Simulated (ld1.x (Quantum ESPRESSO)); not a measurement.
## Logarithmic derivatives: Cm, PAW

* Element: curium
* Generator: ld1.x (Quantum ESPRESSO) 7.5
* Type: PAW
* Functional: PBEsol
* Relativity: scalar-relativistic
* Frozen core: [Xe] 4f14
* Valence charge: 28
* Reference configuration: 5d10 5f6 6s2 6p6 6d2 7s2 7p0
* Partial waves: 6s (bound): rcut 2.15, rcutus 2.50 bohr; 7s (bound): rcut 2.15, rcutus 2.50 bohr; 6p (bound): rcut 2.95, rcutus 3.30 bohr; 7p (bound, empty): rcut 2.95, rcutus 3.30 bohr; 5d (bound): rcut 1.20, rcutus 1.50 bohr; 6d (bound): rcut 1.20, rcutus 1.50 bohr; 5f (bound): rcut 1.40, rcutus 1.60 bohr; 5f channel at 0.1 Ry: rcut 1.40, rcutus 1.60 bohr
* Local potential: all-electron potential smoothed inside 2.65 bohr (lloc = -2)
* Core correction: a·sin(br)/r model core, default radius (ld1.x builds one for every PAW set, though the input has nlcc=.false.)
* Augmentation charge: BESSEL, radius 0.90 bohr

The phase is arctan(r·u′/u) with u = r·R(r), unwrapped; energies in Ry, scanned from -11 to 5 Ry. A pole is an energy at which the radial function vanishes at the test radius. The pseudo phase is shifted by a multiple of π to meet the all-electron one at the reference energy, and phase errors are pseudo minus all-electron; the curves can meet again beyond the range given. Levels narrower than the energy grid can be missing from the lists of poles. n/a: not evaluated, since a narrow level or a reset projector energy made the automatic matching unsafe.

Question: For each channel, where are the poles, and over which energies does the pseudopotential scatter like the atom?

Answer:

```tsv
channel	radius (bohr)	reference energy (Ry)	poles, all-electron	poles, pseudo	unbroken range about the reference energy with phases within 0.05 rad	phase error 1 Ry above the reference energy (rad)
s	3.60	-0.37	0.69	0.69	n/a	n/a
p	3.60	-0.09	-2.05, 1.94	-2.05, 1.78	below 2.5	-0.012
d	3.60	-0.21	0.16, 3.89	0.17, 4.28	below 1.3	+0.008
f	3.60	-0.78	2.40	2.42	n/a	n/a
```

Phases in the f channel:

```csv
E (Ry),all-electron,pseudo
-11.00,1.488,1.488
-10.76,1.487,1.487
-10.52,1.486,1.486
-10.28,1.486,1.486
-10.04,1.485,1.485
-9.80,1.484,1.484
-9.56,1.483,1.483
-9.32,1.482,1.482
-9.08,1.480,1.480
-8.84,1.479,1.479
-8.60,1.478,1.478
-8.36,1.477,1.477
-8.12,1.475,1.475
-7.88,1.474,1.474
-7.64,1.473,1.473
-7.40,1.471,1.471
-7.16,1.470,1.470
-6.92,1.468,1.468
-6.68,1.466,1.466
-6.44,1.464,1.464
-6.20,1.462,1.462
-5.96,1.460,1.460
-5.72,1.458,1.458
-5.48,1.456,1.456
-5.24,1.454,1.454
-5.00,1.451,1.451
-4.76,1.448,1.448
-4.52,1.445,1.445
-4.28,1.442,1.442
-4.04,1.439,1.439
-3.80,1.435,1.435
-3.56,1.431,1.431
-3.32,1.426,1.426
-3.08,1.421,1.421
-2.84,1.416,1.416
-2.60,1.410,1.410
-2.36,1.403,1.403
-2.12,1.395,1.395
-1.88,1.386,1.386
-1.64,1.375,1.375
-1.40,1.361,1.361
-1.16,1.342,1.342
-0.92,1.299,1.299
-0.68,-1.771,-1.771
-0.44,-1.832,-1.832
-0.20,-1.874,-1.874
0.04,-1.928,-1.928
0.28,-2.010,-2.010
0.52,-2.156,-2.156
0.76,-2.473,-2.472
1.00,-3.224,-3.221
1.24,-4.018,-4.016
1.48,-4.364,-4.362
1.72,-4.522,-4.520
1.96,-4.612,-4.609
2.20,-4.672,-4.670
2.44,-4.719,-4.716
2.68,-4.760,-4.755
2.92,-4.800,-4.793
3.16,-4.844,-4.834
3.40,-4.899,-4.883
3.64,-4.981,-4.951
3.88,-5.130,-5.060
4.12,-5.500,-5.286
4.36,-6.520,-5.907
4.60,-7.276,-6.937
4.84,-7.528,-7.389
```

Cost: the run behind this took 5.8 s of wall time on one thread (processor not recorded).
